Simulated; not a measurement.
Results of a calculation; reference values are marked as such.
The rhodium ion Rh2+, 43 electrons, occupied as [Kr] 4d7. Level of theory: scalar-relativistic Kohn-Sham, r2SCAN, spin-polarised, spherical densities, finite nucleus; open shells are filled with parallel spins first (spin-orbit coupling, left out, can overturn this in heavy ions); meta-GGA in the generalised Kohn-Sham scheme; Fermi nuclear charge, rms radius 4.4945 fm (a radial shooting solver on a logarithmic mesh with Libxc functionals).

Normalised radial functions P(r) = r R(r), r in bohr:

```
   r/bohr * 4s down, o 5s up (the largest magnitude, 1.1, reaches the edge; | marks zero, & curves that meet)
 0.002625                             |o*
 0.004011                             |o *
 0.006178                             | o *
 0.009441                             | o   *
  0.01443                             | o   *
  0.02222                             | o   *
  0.03395                             |o*
  0.05189                         *  o|
  0.07992                   *      o  |
   0.1221                     *    o  |
   0.1881                             | o  *
   0.2874                             |     o         *
   0.4392                             |o *
   0.6766      *              o       |
    1.034  *                      o   |
     1.58                 *           |          o
    2.433                           * |                o
    3.718                             *         o
    5.727                             * o
    8.752                             &
```

4s down: eigenvalue -104.16 eV, 3 radial nodes at r = 0.0411, 0.165, 0.465 bohr, <r> = 0.980 bohr, 90 % of the charge inside 1.42 bohr. 5s up (empty): eigenvalue -19.526 eV, 4 radial nodes at r = 0.0411, 0.164, 0.451, 1.17 bohr, <r> = 2.63 bohr, 90 % of the charge inside 3.81 bohr.

Cost: the run behind this took 0.17 s on one thread of Arm Neoverse V2. The host was shared with other jobs.
